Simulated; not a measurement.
A geometry optimisation was started from the structure below. C3H5Ga (intended: SMILES C#C[CH2][GaH2]), bond Ga4-H9 stretched by 0.9 A.

```xyz
9

C     -2.1567    -0.0191    -0.2768
C     -1.0440    -0.3892     0.0022
C      0.3089    -0.8353     0.3435
Ga     1.6757     0.5094    -0.0257
H     -3.1497     0.3214    -0.5136
H      0.3418    -1.0393     1.4450
H      0.4772    -1.7765    -0.2099
H      2.8187     0.3255    -0.8476
H      0.7281     2.9030     0.0830
```
Charge 0, spin multiplicity 1.

Q: Describe the outcome of relaxing it with PBE0/def2-TZVP, restricted.

A: After 28 energy evaluations the energy has fallen by 270.2 kJ/mol and it rearranges. Against the start: Newly counted as bonds: C2–Ga4 (2.86 → 2.22 Å), Ga4–H9 (2.58 → 1.56 Å). The end point (Cs): minimum.

Final geometry:
```xyz
9

C     -1.5745     0.2275    -0.5544
C     -0.8423    -0.5022     0.0967
C      0.3586    -0.9658     0.7024
Ga     0.9493     0.7648    -0.2344
H     -2.4005     0.6790    -1.0545
H      0.3629    -0.9447     1.7889
H      0.7541    -1.8900     0.2897
H      1.5000     0.5821    -1.6805
H      0.8924     2.0491     0.6463
```

Another start of this set ends 45.5 kJ/mol lower at this level (bonds 1 C–C, 2 C–Ga, 4 C–H, 1 Ga–H; C1). The multiplicity was held at 1; other spin states were not compared, and one may lie lower. Bonds are judged by distance (1.2 times the sum of covalent radii, 1.32 for bridging hydrogen, 1.5 where pieces are held stiffly; atoms across a flat four-ring of two O, N, S or halogen bridges, and doubly bridged s-block atoms, are not joined).
